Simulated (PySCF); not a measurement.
All runs: PySCF with density fitting, gas phase, non-relativistic, closed shells, each molecule at its own PBE0-D3(BJ)/def2-SVP geometry. Shieldings use GIAOs. All basis functions are spherical. Starting from PBE0/6-311+G(2d,p), one thing was changed at a time: the basis to STO-3G, the basis to cc-pVDZ, the basis to pcSseg-0, the basis to 6-31G.

Changes against PBE0/6-311+G(2d,p) in 5 molecules:

| molecule | changed to | mean 13C shielding (ppm) | mean 15N shielding (ppm) | HOMO energy (eV) | mean 1H shielding (ppm) |
| --- | --- | --- | --- | --- | --- |
| CS[SiH2][SiH2]N | STO-3G | +43.2 | +74.0 | +3.65 | +3.38 |
| CS[SiH2][SiH2]N | cc-pVDZ | +10.3 | +14.4 | +0.12 | +0.06 |
| CS[SiH2][SiH2]N | pcSseg-0 | +4.0 | +26.6 | -0.09 | +1.79 |
| CS[SiH2][SiH2]N | 6-31G | +12.7 | +20.6 | +0.11 | +1.63 |
| C=C/C=N\[SiH2]S | STO-3G | +84.5 | +87.8 | +3.55 | +2.51 |
| C=C/C=N\[SiH2]S | cc-pVDZ | +15.8 | +23.0 | +0.20 | +0.06 |
| C=C/C=N\[SiH2]S | pcSseg-0 | -0.6 | -30.4 | +0.17 | +1.25 |
| C=C/C=N\[SiH2]S | 6-31G | +21.9 | +20.5 | +0.29 | +1.20 |
| CS[Si@H](C)C#N | STO-3G | +53.1 | +116.8 | +3.45 | +2.06 |
| CS[Si@H](C)C#N | cc-pVDZ | +12.8 | +22.3 | +0.13 | -0.06 |
| CS[Si@H](C)C#N | pcSseg-0 | +3.0 | -24.2 | -0.19 | +1.39 |
| CS[Si@H](C)C#N | 6-31G | +14.4 | +20.5 | +0.11 | +1.15 |
| CN1[SiH2]CC1=S | STO-3G | +69.0 | +141.5 | +4.25 | +2.38 |
| CN1[SiH2]CC1=S | cc-pVDZ | +12.0 | +16.9 | +0.19 | -0.04 |
| CN1[SiH2]CC1=S | pcSseg-0 | +2.7 | +15.6 | +0.01 | +1.16 |
| CN1[SiH2]CC1=S | 6-31G | +15.6 | +22.3 | +0.13 | +1.01 |
| C=N/C=C\S[SiH3] | STO-3G | +73.6 | +153.4 | +2.82 | +2.89 |
| C=N/C=C\S[SiH3] | cc-pVDZ | +14.8 | +28.8 | +0.10 | +0.09 |
| C=N/C=C\S[SiH3] | pcSseg-0 | -1.3 | -2.4 | -0.16 | +1.51 |
| C=N/C=C\S[SiH3] | 6-31G | +19.9 | +32.9 | +0.10 | +1.24 |

For `N#CCSC[SiH3]` the PBE0/6-311+G(2d,p) run gave mean 13C shielding 135.8 ppm, mean 15N shielding -31.4 ppm, HOMO energy -7.04 eV, mean 1H shielding 28.14 ppm. The changed runs lost their labels:

| run | mean 13C shielding (ppm) | mean 15N shielding (ppm) | HOMO energy (eV) | mean 1H shielding (ppm) |
| --- | --- | --- | --- | --- |
| A | 151.5 | -8.8 | -6.96 | 29.50 |
| B | 149.1 | -8.9 | -6.92 | 28.24 |
| C | 191.2 | 67.9 | -3.77 | 31.05 |
| D | 140.2 | -50.9 | -7.22 | 29.80 |

Task: Which run belongs to which change?

Result: A: 6-31G; B: cc-pVDZ; C: STO-3G; D: pcSseg-0.

```tsv
run	change of mean 13C shielding (ppm), here / mean of the others	change of mean 15N shielding (ppm), here / mean of the others	change of HOMO energy (eV), here / mean of the others	change of mean 1H shielding (ppm), here / mean of the others	next best match
A	+15.7 / +16.9	+22.6 / +23.4	+0.08 / +0.15	+1.36 / +1.25	pcSseg-0
B	+13.3 / +13.1	+22.5 / +21.1	+0.12 / +0.15	+0.10 / +0.02	6-31G
C	+55.4 / +64.7	+99.3 / +114.7	+3.27 / +3.54	+2.91 / +2.64	6-31G
D	+4.4 / +1.6	-19.5 / -3.0	-0.18 / -0.05	+1.66 / +1.42	6-31G
```

Each run is given to the change whose mean effect on the other molecules lies nearest, every quantity measured in units of its scatter between molecules.

Task: Would one quantity have been enough? Give each run to the change with the nearest mean effect on that quantity alone.

Result: mean 13C shielding: 4 of 4 runs rightly; mean 15N shielding: 3 of 4 runs rightly; HOMO energy: 3 of 4 runs rightly; mean 1H shielding: 3 of 4 runs rightly.

Only sets that this rule tells apart clearly are shown.

Wall-clock times with 13 to 14 atoms in the input: PBE0/STO-3G NMR shielding (6 runs), 3.5 to 6.5 s each; PBE0/pcSseg-0 NMR shielding (6 runs), 5.9 to 7.4 s each; PBE0/6-31G NMR shielding (6 runs), 7 to 14 s each; PBE0/cc-pVDZ NMR shielding (6 runs), 12 to 16 s each; PBE0/6-311+G(2d,p) NMR shielding (6 runs), 25 to 37 s each. They ran on one thread of various Arm Neoverse and Intel Xeon processors. This isn't a like-for-like benchmark. The hosts were shared with other jobs.
